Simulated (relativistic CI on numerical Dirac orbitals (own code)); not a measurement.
# Calculated levels, Sg¹⁰³⁺

These numbers are calculated, not measured: Dirac-Coulomb-Breit CI, orbitals from a KLI potential per configuration, model QED, unscaled Slater integrals (own radial code, finite nucleus).

Configuration list (outside the closed core 1s2): 2s, 2p, 3s, 3p, 3d, 4s, 4p, 4d, 4f, 5s, 5p, 5d, 5f, 5g. Levels of other configurations are missing.

The lowest level is 2s ²S1/2, with 100 % of that term; Hund's rules for 2s give ²S with J = 1/2, in agreement.

```
No.  Configuration  Term    J  E (10³ cm⁻¹)    %  Landé g  jj configuration (%)
  1             2s    ²S  1/2             0  100    1.879              2s (100)
  2             2p   ²P°  1/2          2683  100    0.542           2p1/2 (100)
  3             2p   ²P°  3/2         72269  100    1.254           2p3/2 (100)
  4             3s    ²S  1/2        220367  100    1.950              3s (100)
  5             3p   ²P°  1/2        221002  100    0.614           3p1/2 (100)
  6             3p   ²P°  3/2        241825  100    1.298           3p3/2 (100)
  7             3d    ²D  3/2        241879  100    0.764           3d3/2 (100)
  8             3d    ²D  5/2        246576  100    1.167           3d5/2 (100)
  9             4s    ²S  1/2        293935  100    1.974              4s (100)
 10             4p   ²P°  1/2        294176  100    0.638           4p1/2 (100)
 11             4p   ²P°  3/2        302805  100    1.314           4p3/2 (100)
 12             4d    ²D  3/2        302830  100    0.779           4d3/2 (100)
 13             4f   ²F°  5/2        304832  100    0.838           4f5/2 (100)
 14             4d    ²D  5/2        304837  100    1.182           4d5/2 (100)
 15             4f   ²F°  7/2        305768  100    1.125           4f7/2 (100)
 16             5s    ²S  1/2        326616  100    1.984              5s (100)
 17             5p   ²P°  1/2        326732  100    0.648           5p1/2 (100)
 18             5p   ²P°  3/2        331073  100    1.321           5p3/2 (100)
 19             5d    ²D  3/2        331086  100    0.787           5d3/2 (100)
 20             5f   ²F°  5/2        332113  100    0.845           5f5/2 (100)
 21             5d    ²D  5/2        332115  100    1.188           5d5/2 (100)
 22             5g    ²G  7/2        332594  100    0.877           5g7/2 (100)
 23             5f   ²F°  7/2        332595  100    1.131           5f7/2 (100)
 24             5g    ²G  9/2        332876  100    1.100           5g9/2 (100)
```

Energies count from the lowest computed level; ° marks odd parity. Filled j subshells are mostly left out of the jj labels.

The mean weight of the leading LS term, summed over parents, in these 24 levels is 100 %, and that of the leading jj configuration (from the same eigenvectors) 100 %.

At this charge energies of transitions that change n are usually good to better than 1 %, and those within a shell (Δn = 0) to a few per cent.

Run time: the run behind this took 0.69 s on one thread (processor not recorded).
